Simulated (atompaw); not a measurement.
**Plane-wave convergence, PAW (atompaw) potential for chromium**

atompaw 4.2.0.5 input, output lines left out:

```
Cr 24
GGA-PBE scalarrelativistic loggrid 1500 logderivrange -5 5 251
4 4 3 0 0 0
4 0 1
4 1 0
3 2 5
0 0 0
c
c
c
v
c
v
v
v
2
2.60 1.90 1.75 2.25
y
0.1
n
n
y
1.65
n
custom polynom2 7 10 vanderbiltortho besselshape
3 1 troulliermartins
2.60
2.60
1.30
2.60
2.60
2.60
```

The pseudo-atom Hamiltonian at the reference potential is diagonalised in spherical Bessel functions j_l(qr) that vanish at 20 bohr, with q² up to the cutoff. All-electron valence levels (Ry): 4s -0.2945, 3p -3.3400, 4p -0.0727, 3d -0.2141.

Task: How do the lowest levels (Ry) of each channel move with the cutoff, and are there ghosts?

Result:

| cutoff (Ry) | s #1 | s #2 | s #3 | p #1 | p #2 | d #1 | d #2 | f #1 | Σ f·Δε (mRy) |
| --- | --- | --- | --- | --- | --- | --- | --- | --- | --- |
| 8 | -0.2945 | 0.0046 | 0.1104 | -2.6478 | -0.0724 | -0.1801 | 0.0549 | 0.1052 | 4322.3 |
| 18 | -0.8750 | -0.2945 | 0.0046 | -3.2343 | -0.0726 | -0.2114 | 0.0544 | 0.1052 | 647.0 |
| 35 | -1.3338 | -0.2945 | 0.0046 | -3.3323 | -0.0726 | -0.2134 | 0.0544 | 0.1052 | 48.8 |
| 55 | -1.3527 | -0.2945 | 0.0046 | -3.3356 | -0.0726 | -0.2139 | 0.0544 | 0.1052 | 26.4 |
| 90 | -1.3544 | -0.2945 | 0.0046 | -3.3369 | -0.0726 | -0.2141 | 0.0544 | 0.1052 | 18.0 |
| 140 | -1.3545 | -0.2945 | 0.0046 | -3.3373 | -0.0726 | -0.2141 | 0.0544 | 0.1052 | 15.1 |
| 230 | -1.3545 | -0.2945 | 0.0046 | -3.3390 | -0.0726 | -0.2141 | 0.0544 | 0.1052 | 5.0 |
| 400 | -1.3545 | -0.2945 | 0.0046 | -3.3398 | -0.0726 | -0.2141 | 0.0544 | 0.1052 | 0.0 |

Result: ghost state, extra bound levels that the all-electron valence spectrum of the same l lacks: s at -18.4 eV (a true bound ghost makes a file unfit for plane-wave use); 10 mRy is reached at 180 Ry and 1 mRy at over 300 Ry.

Time and hardware: the atompaw run behind this took 3.7 s (wall time) on one thread (processor not recorded).
